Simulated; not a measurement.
InEt3 adduct: binding per atom (eV) at several levels, gas phase, relaxed structures. Core potentials for In in the def2 sets, no spin–orbit coupling. Binding counts from free atoms in the multiplicity of their measured ground term, without zero-point energy. The structures are stationary points that may keep the symmetry of their start.

```tsv
species	state	geometry	PBE-D4/def2-SVP	PBE-D4/def2-TZVP	r2SCAN-D4/def2-TZVP	PBE0-D4/def2-SVP	PBE0-D4/def2-TZVP
In(H2S)Et3 (C6H17InS)	singlet	r2SCAN-D4/def2-SVP	3.77	3.75	3.71	3.74	3.71
In(PH3)Et3 (C6H18InP)	singlet	r2SCAN-D4/def2-SVP	3.72	3.70	3.66	3.69	3.67
In(AsMe3)Et3 (C9H24AsIn)	singlet	r2SCAN-D4/def2-SVP	3.88	3.86	3.81	3.85	3.82
```

Timing: 30 timed runs behind this took 3.5 s to 6.6 min of wall time each (median 34 s), on 4 threads of AMD EPYC 7R43 or Arm Neoverse V2. Shared hosts; development build.
